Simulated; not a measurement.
Reaction (hydrogenolysis of the Si–Cl bond): `C[C@H](F)[Si@H](F)Cl` + H₂ → `CC(F)[SiH2]F` + HCl

Gas-phase electronic energies from the program, PBE0-D4/def2-TZVP geometries. CBS: MP2 limit from def2 TZ/QZ plus the TZ coupled-cluster correction, frozen cores. This one scheme is used for every species. DFT in def2-TZVPP. B3LYP here is the variant with VWN-RPA as its local correlation; programs differ in this. Each species was taken in one conformer, which may not be the lowest.

| level | ΔE (kJ/mol) | difference from CCSD(T)/CBS |
| --- | --- | --- |
| PBE0-D4 | 89.5 | -0.1 |
| B3LYP-D4 | 89.1 | -0.5 |
| PBE | 86.0 | -3.6 |
| B3LYP | 80.7 | -8.9 |
| HF/def2-TZVPP | 74.0 | -15.6 |
| MP2/def2-TZVPP | 94.2 | 4.6 |
| SCS-MP2/def2-TZVPP | 87.2 | -2.4 |
| CCSD(T)/def2-TZVPP | 85.0 | -4.6 |
| HF/def2-QZVPP | 73.9 | -15.7 |
| HF/CBS(def2) | 73.9 | -15.7 |
| CCSD(T)/CBS | 89.6 | 0 |

Largest T1 diagnostic among the species: 0.011.

In def2-TZVPP, CCSD(T) changes the Hartree–Fock value by +11.0 kJ/mol (the triples alone add +4.0 kJ/mol) and MP2 changes it by +20.2 kJ/mol. The D4 term adds +8.4 kJ/mol with B3LYP and +4.6 kJ/mol with PBE0; it sums over pairs of atoms, weighted by their polarisabilities, and B3LYP, whose exchange is more repulsive, gets the larger term.

CCSD(T)/CBS has its own doubt, a few kJ/mol and more with outer-core shells, so smaller differences from it don't rank the levels.

Wall times of runs on species here (2 to 11 atoms): CCSD(T)/def2-QZVPP single point (2 runs), 0.15 to 0.95 s each on 2 threads; CCSD(T)/def2-TZVPP single point (4 runs), 0.1 s to 4.9 min each on 2 to 4 threads. The processor was Arm Neoverse V2 (where recorded). Some hosts were shared, and the program was a development build.
